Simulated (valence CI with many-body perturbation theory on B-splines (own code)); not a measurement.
Valence orbitals of Bh LXXVI

Level of theory: valence CI with perturbative core correlation (CI+MBPT): four valence electrons over a frozen Dirac-Fock core [Ar] 3d10, a basis of 11 s, 11 p, 9 d, 7 f, 5 g, 2 h, 1 i functions for each j, with the one-electron correlation potential Σ1, the two-electron term Σ2, the three-electron term Σ3, Breit, model QED; selected CI, second order for the rest (own B-spline code, finite nucleus).

The last digits are not significant, and no measured levels were compared; by estimate large intervals hold to a few tenths of a per cent, small ones and those within an open d or f shell to about a per cent.

These are the spectroscopic orbitals of the CI (the correlating ones are not listed), shaped by the core and the other valence electrons. h is the expectation value of the core's Dirac-Fock operator, without the valence repulsion; Σ1 is computed up to l = 3 at one energy for each symmetry, that of its lowest orbital but kept below the first core excitation, so for empty shells it is not the orbital's own correlation shift; Breit and QED include the response of the core.

```
Orbital  h (hartree)  Σ1 (cm⁻¹)  Breit (cm⁻¹)  QED (cm⁻¹)  ⟨r⟩ (bohr)
  4s1/2      -263.13     -19082         74470       54502      0.2273
  5s1/2       -158.1      -6934         33217       25312      0.3799
  6s1/2      -105.41      -3382         17317       13621      0.5728
  7s1/2      -75.252      -1933         10305        8179      0.8047
  4p1/2      -256.01     -21353        116093       11690      0.2215
  5p1/2      -154.61      -7810         52465        5441      0.3769
  6p1/2      -103.46      -3858         27303        2961      0.5719
  7p1/2      -74.064      -2219         16364        1789      0.8060
  4p3/2      -228.21     -14939         51300       12129      0.2507
  5p3/2      -141.34      -6141         24171        5848      0.4142
  6p3/2       -96.11      -3191         15597        3261      0.6170
  7p3/2      -69.572      -1889          9528        2002      0.8592
  4d3/2      -218.29     -18660         47661       -1133      0.2368
  5d3/2      -136.51      -7385         22760        -426      0.4041
  6d3/2      -93.413      -3796         12634        -205      0.6105
  4d5/2      -213.05     -16408         30933        1123      0.2440
  5d5/2      -133.92      -6464         14143         654      0.4130
  6d5/2       -91.94      -3324          7938         398      0.6211
  4f5/2      -202.99     -17342         23126       -1663      0.2158
  5f5/2      -129.37      -5734          9764        -788      0.3892
  4f7/2       -201.3     -15624         11539        -495      0.2190
  5f7/2      -128.45      -5215          4967        -199      0.3931
  5g7/2      -125.91                     1434        -241      0.3519
  5g9/2      -125.49                      326        38.5      0.3540
```

Among the shells of the start configuration 4s2 4p2, Σ1 is largest in size for 4p1/2, where it is 0.038 % of h.

Lowest root of each symmetry, sizes in configuration state functions:

```
J  Parity  Roots  Reference  Variational  Second order  Change by selected CI (cm⁻¹)  Change by second order (cm⁻¹)
0    even      8         34        15981         48013                        -13841                             -1
1    even     10         70        36904        141194                        -11030                             -4
2    even     17        106        39995        230328                        -11717                            -26
3    even     12         96        39998        295270                        -16243                            -48
4    even      7         82        39997        308125                        -18106                            -35
5    even      2         47        24744        217770                        -11457                            -22
0     odd      4         17        10979         41505                        -12441                             -3
1     odd      8         46        31197        137879                        -14821                             -4
2     odd     10         58        40000        210406                        -12637                             -8
3     odd      8         53        39999        248094                        -14785                            -26
4     odd      3         37        30685        215760                        -23629                            -12
```

The run behind this took 5.2 min on one thread of Intel Xeon Platinum 8488C (Sapphire Rapids). The host was shared with other jobs.
